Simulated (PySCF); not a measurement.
Geometry (Å), atoms numbered from 1 in this order:
```xyz
10

Cu    0.3140   -0.7355    0.3670
N     0.3378   -0.7800    2.3293
H    -0.5971   -0.6924    2.7308
H     0.9025   -0.0287    2.7291
H     0.7267   -1.6566    2.6811
S     0.3143   -0.7646   -1.7698
C    -0.3607    0.8828   -2.1807
H    -1.3867    1.0232   -1.8068
H    -0.3920    0.9718   -3.2773
H     0.2658    1.7034   -1.7985
```

PySCF calculation with NMR shieldings at B3LYP/pcSseg-1 (pcSseg-2 on Cu)/GIAO and PBE0-D3(BJ)/def2-SVP structure; rapidly exchanging positions averaged, no relativistic terms, isolated molecule, single conformer.

Shifts are taken against calculated references (same method and geometry level): 13C (σref 179.24), 1H (σref 31.38) against TMS; 15N (σref 263.54) against NH3; 33S (σref 485.41) against CS2.

| atoms | nucleus | count | δ (ppm) |
| --- | --- | --- | --- |
| C7 | 13C | 1 | 13.2 |
| S6 | 33S | 1 | ? |
| N2 | 15N | 1 | 8.6 |
| H3/H4/H5 | 1H | 3 | 1.56 |
| H8/H9/H10 | 1H | 3 | ? |

Task: Estimate the values marked ?.

Result: 
- H8/H9/H10: 1.84 ppm, hydrogen on a carbon bonded to S
- S6: -220 ppm, sulfur bonded to C, Cu

Exchangeable OH/NH protons stand at their gas-phase positions; hydrogen bonding in a real sample shifts them, mostly to higher δ. Shifts are as computed, not scaled to solution data. Of 1211 compounds with measured shifts, 218 miss one by over three times the rms of a fit or turn the order of signals round; such compounds aren't used in these exercises. Experimental scales use liquid or dissolved standards, which lie at an offset from isolated NH3 (liquid NH3: subtract about 20 ppm).

The B3LYP/pcSseg-1 Cu:pcSseg-2 NMR shielding run behind this (10 atoms in its input) took 36 s of wall time on one thread of Intel Xeon at 2.5 GHz, with a peak memory of 0.88 GiB. The host was shared with other jobs, which can slow a run.
